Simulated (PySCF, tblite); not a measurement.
Species: C2H2N (doublet state).
Numbering: `[CH2:1][C:2]#[N:3]` (hydrogens: H4, H5 on C1)

Structure optimised with GFN2-xTB, isolated species. This method treats the open shell by occupation alone, without spin polarisation.

Problem. List the bond lengths and angles at this level.

Solution. 
```csv
bond,length (pm)
C1–C2,135.4
C2≡N3,116.3
"C1–H4, C1–H5",107.5
```

Bonds in one row agree within 1 pm and their mean is given. A selection of angles:
```csv
angle,degrees
C2–C1–H4,120.4
H4–C1–H5,119.3
C1–C2–N3,180.0
```

C1 (carbon bonded to C and 2 H) is planar (angles 120.4°, 120.4° and 119.3°, sum 360.0°, 0.00 Å off the plane of its three neighbours).

Point group: C2v (tolerance 0.08 Å). Its GFN2-xTB frequencies are all real (lowest 372 cm⁻¹).

These are computed values.


Species: Ag(CO)Br, CAgBrO (singlet state).
Bonds: Ag1–C2, Ag1–Br4, C2–O3.

The calculation used PySCF 2.14.0, PBE0-D3(BJ)/def2-SVP geometry optimisation, gas phase, def2 core potentials past Kr.

Problem. List the bond lengths and angles at this level.

Solution. 
```csv
bond,length (Å)
Ag1–C2,2.015
Ag1–Br4,2.389
C2–O3,1.127
```

A selection of angles:
```csv
angle,degrees
C2–Ag1–Br4,179.3
Ag1–C2–O3,179.4
```

Ag1 (silver bonded to Br and C) is linear (angle 179.3°).

Point group: C∞v (tolerance 0.08 Å). Not checked by PBE0-D3(BJ)/def2-SVP frequencies.

Wall time: PBE0-D3(BJ)/def2-SVP geometry optimisation in PySCF (4 atoms), 97 s on one thread (processor not recorded). Time covers all that its run computed. Some hosts were shared, so times are rough.
